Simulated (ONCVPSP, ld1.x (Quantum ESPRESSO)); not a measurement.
Pseudopotentials across the periodic table

Generated with ld1.x 7.5 (TM, RRKJ, ultrasoft, PAW), atompaw 4.2 or ONCVPSP 4.0.1. The cutoff is in Ry: for ld1.x and atompaw files where the sum of valence levels is converged to 10 mRy in a Bessel basis, for ONCV files where the hardest occupied wave has 1 mHa per electron of residual kinetic energy. The error is the largest all-electron minus pseudo excitation energy over each file’s own four to seven test configurations (ionisations up to +4, promotions, holes and added fractions of an electron), all of which were solved. The labels leave out finer settings (local radius, basis sizes, second energies), which also bear on the numbers. Spin-polarised tests are not counted. The rows are a selection from randomly drawn settings: files with unsolved tests, undetermined cutoffs or missed reference levels are left out.

```csv
element,potential,cutoff (Ry),largest error (meV),bound ghosts
Ar,"ONCV, PBE, non-relativistic, rc 0.80/0.70 (sp), local smoothed, core correction yes, reference 2s2 2p6 3s2 3p5.5, qcut 12.7/19.6, projectors 2/2",326,+969,none
Sb,"ONCV, PBE, scalar-relativistic, rc 1.25/1.10/1.60 (spd), local smoothed, core correction yes, reference 4s2 4p6 4d10 5s2 5p2.5, qcut 9.4/14.8/11, projectors 2/2/2",134,-22,none
Pa,"ONCV, PBE, scalar-relativistic, rc 2.15/3.25/4.00/1.50 (spdf), local smoothed, core correction yes, reference 5f2 6s2 6p6 6d1 7s1 7p1, qcut 5.1/4/4/13.7, projectors 2/2/1/1",106,-6.3,none
```

Q: Fill in the row for Sb: TM, PW91, scalar-relativistic, rc 2.05/2.40/0.95/2.55 (spdf), local s, core correction yes, reference 4d10 5s2 5p3.

A: cutoff 120 Ry, largest error -452 meV, bound ghosts: none.

Q: Fill in the row for Te: TM semilocal, PBEsol, scalar-relativistic, rc 1.75/2.00/1.40 (spd), local p, core correction no, reference 4d10 5s2 5p4.

A: cutoff 100 Ry, largest error -268 meV, bound ghosts: none.

Q: Fill in the row for Rh: ONCV, PBE, fully relativistic, rc 1.70/1.50/1.25 (spd), local smoothed, core correction no, reference 4s2 4p6 4d7, qcut 9.3/10.1/6.9, projectors 3/3/1.

A: cutoff 86 Ry, largest error +13 meV, bound ghosts: none.

Timing: 6 timed runs behind this took 2.2 to 6.4 s of wall time each (median 3.7 s), on one thread (processor not recorded).
